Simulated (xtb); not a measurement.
xtb input (GFN2-xTB):

```bash
xtb mol.xyz --gfn 2 --sp --chrg 1 --uhf 0
```
mol.xyz:
```
2

Cd    -0.00000000    -0.00000000    -1.36031263
I      0.00000000     0.00000000     1.23198125
```

Output:

```
           -------------------------------------------------
          |                Calculation Setup                |
           -------------------------------------------------

           -------------------------------------------------
          |                 G F N 2 - x T B                 |
           -------------------------------------------------

        Reference                      10.1021/acs.jctc.8b01176
      * Hamiltonian:
        H0-scaling (s, p, d)           1.850000    2.230000    2.230000
        zeta-weighting                 0.500000
      * Dispersion:
        s8                             2.700000
        a1                             0.520000
        a2                             5.000000
        s9                             5.000000
      * Repulsion:
        kExp                           1.500000    1.000000
        rExp                           1.000000
      * Coulomb:
        alpha                          2.000000
        third order                    shell-resolved
        anisotropic                    true
        a3                             3.000000
        a5                             4.000000
        cn-shift                       1.200000
        cn-exp                         4.000000
        max-rad                        5.000000

          ...................................................
          :                      SETUP                      :
          :.................................................:
          :  # basis functions                  14          :
          :  # atomic orbitals                  13          :
          :  # shells                            5          :
          :  # electrons                         8          :
          :  max. iterations                   250          :
          :  Hamiltonian                  GFN2-xTB          :
          :  restarted?                      false          :
          :  GBSA solvation                  false          :
          :  PC potential                    false          :
          :  electronic temp.          300.0000000     K    :
          :  accuracy                    1.0000000          :
          :  -> integral cutoff          0.2500000E+02      :
          :  -> integral neglect         0.1000000E-07      :
          :  -> SCF convergence          0.1000000E-05 Eh   :
          :  -> wf. convergence          0.1000000E-03 e    :
          :  Broyden damping             0.4000000          :
          :  net charge                          1          :
          :  unpaired electrons                  0          :
          ...................................................

 iter      E             dE          RMSdq      gap      omega  full diag
   1     -3.9057201 -0.390572E+01  0.364E+01    2.73       0.0  T
   2     -3.8623978  0.433223E-01  0.323E+01    1.66       1.0  T
   3     -3.7249435  0.137454E+00  0.125E+01    3.61       1.0  T
   4     -3.9215000 -0.196557E+00  0.872E+00    1.71       1.0  T
   5     -3.9415525 -0.200525E-01  0.211E+00    1.95       1.0  T
   6     -3.9418195 -0.266978E-03  0.132E+00    2.02       1.0  T
   7     -3.9420852 -0.265749E-03  0.137E+00    2.02       1.0  T
   8     -3.9420828  0.247273E-05  0.425E-01    2.03       1.0  T
   9     -3.9421000 -0.172238E-04  0.106E-01    2.02       1.0  T
  10     -3.9421015 -0.149656E-05  0.275E-02    2.02       2.6  T
  11     -3.9421015  0.237891E-07  0.176E-02    2.02       4.0  T
  12     -3.9421015 -0.328402E-07  0.921E-04    2.02      76.8  T
  13     -3.9421015 -0.332868E-09  0.141E-04    2.02     502.0  T

   *** convergence criteria satisfied after 13 iterations ***

         #    Occupation            Energy/Eh            Energy/eV
      -------------------------------------------------------------
         1        2.0000           -1.0219743             -27.8093
         2        2.0000           -0.7755419             -21.1036
         3        2.0000           -0.6992356             -19.0272
         4        2.0000           -0.6992356             -19.0272 (HOMO)
         5                         -0.6251499             -17.0112 (LUMO)
         6                         -0.3365456              -9.1579
         7                         -0.3365456              -9.1579
         8                         -0.2795299              -7.6064
         9                         -0.2795299              -7.6064
       ...                                ...                  ...
        13                          0.3768985              10.2559
      -------------------------------------------------------------
                  HL-Gap            0.0740856 Eh            2.0160 eV
             Fermi-level           -0.6621928 Eh          -18.0192 eV

 SCC (total)                   0 d,  0 h,  0 min,  0.003 sec
 SCC setup                      ...        0 min,  0.000 sec (  4.802%)
 Dispersion                     ...        0 min,  0.000 sec (  1.279%)
 classical contributions        ...        0 min,  0.000 sec (  0.735%)
 integral evaluation            ...        0 min,  0.000 sec ( 15.190%)
 iterations                     ...        0 min,  0.002 sec ( 63.184%)
 molecular gradient             ...        0 min,  0.000 sec ( 11.512%)
 printout                       ...        0 min,  0.000 sec (  2.741%)

         :::::::::::::::::::::::::::::::::::::::::::::::::::::
         ::                     SUMMARY                     ::
         :::::::::::::::::::::::::::::::::::::::::::::::::::::
         :: total energy              -3.933525073308 Eh    ::
         :: gradient norm              0.011930953580 Eh/a0 ::
         :: HOMO-LUMO gap              2.015972121396 eV    ::
         ::.................................................::
         :: SCC energy                -3.942101487924 Eh    ::
         :: -> isotropic ES            0.186803480057 Eh    ::
         :: -> anisotropic ES         -0.002213438142 Eh    ::
         :: -> anisotropic XC         -0.000564859467 Eh    ::
         :: -> dispersion             -0.001186932571 Eh    ::
         :: repulsion energy           0.008576414617 Eh    ::
         :: add. restraining           0.000000000000 Eh    ::
         :: total charge               1.000000000000 e     ::
         :::::::::::::::::::::::::::::::::::::::::::::::::::::

           -------------------------------------------------
          |                Property Printout                |
           -------------------------------------------------

    * Orbital Energies and Occupations

         #    Occupation            Energy/Eh            Energy/eV
      -------------------------------------------------------------
         1        2.0000           -1.0219743             -27.8093
         2        2.0000           -0.7755419             -21.1036
         3        2.0000           -0.6992356             -19.0272
         4        2.0000           -0.6992356             -19.0272 (HOMO)
         5                         -0.6251499             -17.0112 (LUMO)
         6                         -0.3365456              -9.1579
         7                         -0.3365456              -9.1579
         8                         -0.2795299              -7.6064
         9                         -0.2795299              -7.6064
        10                         -0.2735228              -7.4429
        11                         -0.2735228              -7.4429
        12                         -0.2593190              -7.0564
        13                          0.3768985              10.2559
      -------------------------------------------------------------
                  HL-Gap            0.0740856 Eh            2.0160 eV
             Fermi-level           -0.6621928 Eh          -18.0192 eV
Note: The following floating-point exceptions are signalling: IEEE_DENORMAL
normal termination of xtb

     #   Z          covCN         q      C6AA      α(0)
     1  48 Cd       0.840     0.607   357.679    42.966
     2  53 I        0.840     0.393   344.276    32.031

 Mol. C6AA /au·bohr⁶  :       1387.018865
 Mol. C8AA /au·bohr⁸  :     128553.495128
 Mol. α(0) /au        :         74.997307

Wiberg/Mayer (AO) data.
largest (>0.10) Wiberg bond orders for each atom

 ---------------------------------------------------------------------------
     #   Z sym  total        # sym  WBO       # sym  WBO       # sym  WBO
 ---------------------------------------------------------------------------
     1  48 Cd   1.567 --     2 I    1.567
     2  53 I    1.567 --     1 Cd   1.567
 ---------------------------------------------------------------------------

Topologies differ in total number of bonds
Writing topology from bond orders to xtbtopo.mol

molecular dipole:
                 x           y           z       tot (Debye)
 q only:        0.000       0.000      -0.647
   full:       -0.000      -0.000      -2.668       6.780
molecular quadrupole (traceless):
                xx          xy          yy          xz          yz          zz
 q only:       -3.071       0.000      -3.071       0.000       0.000       6.142
  q+dip:       -3.954       0.000      -3.954       0.000       0.000       7.908
   full:       -3.003       0.000      -3.003      -0.000       0.000       6.006

           -------------------------------------------------
          | TOTAL ENERGY               -3.933525073308 Eh   |
          | GRADIENT NORM               0.011930953580 Eh/α |
          | HOMO-LUMO GAP               2.015972121396 eV   |
           -------------------------------------------------

------------------------------------------------------------------------
------------------------------------------------------------------------
 total:
 SCF:
```
